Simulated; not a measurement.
Reactions of CH7ClGeSi (`[CH3][GeH2][SiH2]Cl`).

Program: an electronic-structure code. Geometries: PBE0-D4/def2-TZVP. ΔE: electronic, gas phase. CCSD(T)/CBS is the MP2 limit (def2-TZVPP, def2-QZVPP) plus CCSD(T) − MP2 in def2-TZVPP, frozen cores. This one scheme is used for every species. DFT in def2-TZVPP. Elements past krypton have def2 core potentials. For Ge, I, In outer-core shells are correlated without core-valence functions, which leaves a few kJ/mol of doubt a bond. Scalar relativity is left out up to krypton. Each species was taken in one conformer, which may not be the lowest.

```json
{"reaction": "`[CH3][GeH2][SiH2]Cl` + CH₃NH₂ → `C[NH][GeH2][CH3]` + `[SiH3]Cl`", "r2SCAN-D4 (kcal/mol)": "4.7"}
{"reaction": "`[CH3][GeH2][SiH2]Cl` + `CC` → `C[CH2][GeH2][CH3]` + `[SiH3]Cl`", "r2SCAN-D4 (kcal/mol)": "9.9"}
{"reaction": "`[CH3][GeH2][SiH2]Cl` + H₂S → `[CH3][GeH2][SH]` + `[SiH3]Cl`", "r2SCAN-D4 (kcal/mol)": "-7.6"}
{"reaction": "`[CH3][GeH2][SiH2]Cl` + `CC(=O)O` → `CC(=O)O[SiH2]Cl` + `[CH3][GeH3]`", "r2SCAN-D4 (kcal/mol)": "-16.7"}
{"reaction": "`[CH3][GeH2][SiH2]Cl` + `F[SiH2]C#[C][GeH3]` → `F[SiH2]C#C[SiH2]Cl` + `[CH3][GeH2][GeH3]`", "r2SCAN-D4 (kcal/mol)": "-8.5"}
{"reaction": "`[CH3][GeH2][SiH2]Cl` + `[OH][In]([F])[F]` → `C[O][In]([F])[F]` + `Cl[SiH2][GeH3]`", "r2SCAN-D4 (kcal/mol)": "21.5"}
{"reaction": "`[CH3][GeH2][SiH2]Cl` + H–F → `[CH3][GeH2][F]` + `[SiH3]Cl`", "r2SCAN-D4 (kcal/mol)": "-12.1"}
{"reaction": "`[CH3][GeH2][SiH2]Cl` + `CC(C)I` → `[CH3][GeH2][I]` + `CC(C)[SiH2]Cl`", "r2SCAN-D4 (kcal/mol)": "-25.0"}
{"reaction": "`[CH3][GeH2][SiH2]Cl` + `[NH2][AlH][SiH2]S` → `[NH2][AlH][SiH2][SiH2]Cl` + `[CH3][GeH2][SH]`", "r2SCAN-D4 (kcal/mol)": "0.7"}
{"reaction": "`[CH3][GeH2][SiH2]Cl` + `CNCCN` → `[CH3][GeH2][CH2]N` + `CNC[SiH2]Cl`", "r2SCAN-D4 (kcal/mol)": "7.2"}
```

Q: Give the CCSD(T)/CBS values in the same order. (Estimate.)

A: Computed: 3.3, 8.0, -7.7, -17.7, -8.0, 22.8, -10.5, -24.4, 1.1, 6.0 kcal/mol.

Largest T1 diagnostic: 0.018, for `[OH][In]([F])[F]`.

Wall-clock times of runs on species here (2 to 15 atoms): PBE0-D4/def2-TZVPP single point (27 runs), 0.15 to 8.5 s each on 2 to 4 threads; CCSD(T)/def2-QZVPP single point (5 runs), 0.75 s to 4.8 min each on 2 threads, plus one NVIDIA H100 GPU for one of the runs; MP2/def2-QZVPP single point (22 runs), 4.8 to 39 s each on 2 to 4 threads, plus one NVIDIA H100 GPU for one of the runs; PBE0-D4/def2-TZVP vibrational analysis (23 runs), 1.2 s to 9 min each on 2 to 4 threads. They ran on various AMD EPYC, Arm Neoverse and Intel Xeon processors (where recorded). Some hosts and some GPUs were shared with other jobs. The program was a development build.
